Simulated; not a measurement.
Reactions of `[NH2][AlH][SiH2][SiH2]Cl`.

Program: an electronic-structure code. Geometries: PBE0-D4/def2-TZVP. ΔE: electronic, gas phase. CBS: MP2 limit from def2 TZ/QZ plus the TZ coupled-cluster correction, frozen cores. This one scheme is used for every species. For Ge outer-core shells are correlated without core-valence functions, which leaves a few kJ/mol of doubt a bond. Scalar relativity is left out up to krypton. One conformer a species, not always the lowest. Close contacts that the SMILES don't draw, and that count in the energies: Cl···Al 2.56 Å in `C[CH]([AlH2])[SiH2]Cl`.

Task: Order these by ΔE at CCSD(T)/CBS, lowest first. (Best estimate.)
A. `[NH2][AlH][SiH2][SiH2]Cl` + `O[SiH2][GeH2][F]` → `[NH2][AlH][GeH2][F]` + `O[SiH2][SiH2][SiH2]Cl`
B. `[NH2][AlH][SiH2][SiH2]Cl` + `BNCC` → `BN(CC)[SiH2]Cl` + `[NH2][AlH][SiH3]`
C. `[NH2][AlH][SiH2][SiH2]Cl` + `F[SiH2][SiH3]` → `[NH2][AlH][SiH](F)[SiH3]` + `[SiH3][SiH2]Cl`
D. `[NH2][AlH][SiH2][SiH2]Cl` + CH₄ → `C[SiH2][SiH2]Cl` + `[NH2][AlH2]`
E. `[NH2][AlH][SiH2][SiH2]Cl` + `O[SiH2][SiH3]` → `[NH2][AlH][O][SiH2][SiH3]` + `[SiH3][SiH2]Cl`
F. `[NH2][AlH][SiH2][SiH2]Cl` + `C[CH2][AlH2]` → `C[CH]([AlH2])[SiH2]Cl` + `[NH2][AlH][SiH3]`
G. `[NH2][AlH][SiH2][SiH2]Cl` + `[SH][GeH2][Cl]` → `[NH2][AlH][SiH3]` + `Cl[SiH2][S][GeH2][Cl]`

Result: E (-142.1 kJ/mol), G (-54.4 kJ/mol), B (-34.6 kJ/mol), F (-22.5 kJ/mol), A (+4.5 kJ/mol), C (+21.1 kJ/mol), D (+31.3 kJ/mol).

Largest T1 diagnostic: 0.013, for `[NH2][AlH][SiH](F)[SiH3]`.

Wall times of runs on species here (5 to 15 atoms): PBE0-D4/def2-TZVP relaxation (19 runs), 0.85 to 72 s each on 2 to 4 threads, plus one NVIDIA H100 GPU for 2 of the runs; PBE0-D4/def2-TZVP vibrational analysis (11 runs), 1.7 s to 7.8 min each on 2 to 4 threads. They ran on various AMD EPYC, Arm Neoverse and Intel Xeon processors (where recorded). Some hosts and some GPUs were shared, so the times are rough. The program was a development build.
